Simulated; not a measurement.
Reactions of C$_{3}$H$_{9}$BS (`CSB(C)C`).

Isolated molecules relaxed with PBE0-D4/def2-TZVP; ΔE leaves out vibrations. CBS: MP2 limit from def2 TZ/QZ plus the TZ coupled-cluster correction, frozen cores. This one scheme is used for every species. Functionals use def2-TZVPP. For Se outer-core shells are correlated without core-valence functions, which leaves a few kJ/mol of doubt a bond. Scalar relativity is left out up to krypton. Each species was taken in one conformer, which may not be the lowest.

```
                                             reaction  PBE0-D4 (kJ/mol)  r2SCAN-D4 (kJ/mol)  CCSD(T)/CBS(def2) (kJ/mol)
              `CSB(C)C` + H₂Se → `CB(C)[SeH]` + CH₃SH                12                  13                           9
`CSB(C)C` + `OC1N[SiH2]1` → `CN1[SiH2]C1O` + `CB(C)S`                 6                   8                          10
      `CSB(C)C` + `OC1=NCN1` → `CN1CN=C1O` + `CB(C)S`                10                  10                          10
       `CSB(C)C` + `O[SiH3]` → `CB(C)O[SiH3]` + CH₃SH               -37                 -39                         -41
                `CSB(C)C` + CH₃OH → `CB(C)CO` + CH₃SH                95                  95                          95
```

Largest T1 diagnostic: 0.013, for `OC1=NCN1`.

Wall-clock times of runs on species here (3 to 14 atoms): PBE0-D4/def2-TZVPP single point (13 runs), 0.35 to 6 s each; PBE0-D4/def2-TZVP vibrational analysis (11 runs), 4.5 s to 5.7 min each. They ran on 2 to 4 threads of various AMD EPYC, Arm Neoverse and Intel Xeon processors (where recorded). Some hosts were shared, so the times are rough. The program was a development build.
